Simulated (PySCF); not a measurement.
Isomers of C3H5F3O, mass 114.029 u with the commonest isotopes. The calculation used PBE0-D3(BJ)/def2-SVP geometry optimisation, gas phase (PySCF). One conformer each, none proved a minimum here; rigid rotors.

Question: Order these by rotational constant A, smallest first.
A. `[CH3:1][O:2][C@H:3]([F:4])[CH:5]([F:6])[F:7]` with C1–O2–C3–F4 -71°, O2–C3–C5–F6 -70°
B. `[CH3:1][C@H:2]([OH:3])[C:4]([F:5])([F:6])[F:7]` with C1–C2–O3–H 179°
C. `[OH:1][CH2:2][CH2:3][C:4]([F:5])([F:6])[F:7]` with H–O1–C2–C3 -68°, O1–C2–C3–C4 -179° (CF3(CH2)2OH)

Answer: B (3545 MHz), A (3958 MHz), C (5054 MHz).

Question: Order these by out-of-plane moment Σ m c² = (Ia + Ib − Ic)/2, smallest first.
A. `[CH3:1][C@H:2]([OH:3])[C:4]([F:5])([F:6])[F:7]` with C1–C2–O3–H 179°
B. `[OH:1][CH2:2][CH2:3][C:4]([F:5])([F:6])[F:7]` with H–O1–C2–C3 -68°, O1–C2–C3–C4 -179°
C. `[CH3:1][O:2][C@H:3]([F:4])[CH:5]([F:6])[F:7]` with C1–O2–C3–F4 -71°, O2–C3–C5–F6 -70°

Answer: C (41.38 u·Å²), B (47.91 u·Å²), A (48.22 u·Å²).

Question: Order these by dipole moment, largest first.
A. `[CH3:1][O:2][C@H:3]([F:4])[CH:5]([F:6])[F:7]` with C1–O2–C3–F4 -71°, O2–C3–C5–F6 -70°
B. `[CH3:1][C@H:2]([OH:3])[C:4]([F:5])([F:6])[F:7]` with C1–C2–O3–H 179° (CF3CH(OH)CH3)
C. `[OH:1][CH2:2][CH2:3][C:4]([F:5])([F:6])[F:7]` with H–O1–C2–C3 -68°, O1–C2–C3–C4 -179° (CF3(CH2)2OH)

Answer: A (2.50 D), C (1.91 D), B (1.51 D).

```json
{"SMILES": "CO[C@H](F)C(F)F", "point group": "C1", "Ia (u·Å²)": "127.67", "Ib (u·Å²)": "264.04", "Ic (u·Å²)": "308.94", "κ": "-0.76", "μa (D)": "1.67", "μb (D)": "0.26", "μc (D)": "1.84"}
{"SMILES": "C[C@H](O)C(F)(F)F", "point group": "C1", "Ia (u·Å²)": "142.56", "Ib (u·Å²)": "208.10", "Ic (u·Å²)": "254.21", "κ": "-0.43", "μa (D)": "0.78", "μb (D)": "0.04", "μc (D)": "1.29"}
{"SMILES": "OCCC(F)(F)F", "point group": "–", "Ia (u·Å²)": "99.99", "Ib (u·Å²)": "345.97", "Ic (u·Å²)": "350.15", "κ": "-0.99", "μa (D)": "1.10", "μb (D)": "1.08", "μc (D)": "1.13"}
```

Run times: 3 timed runs behind this (PBE0-D3(BJ)/def2-SVP geometry optimisation; inputs of 12 atoms) took 35 to 56 s of wall time each, on one thread of Arm Neoverse V2 (where recorded). Some hosts were shared, so the times are rough.
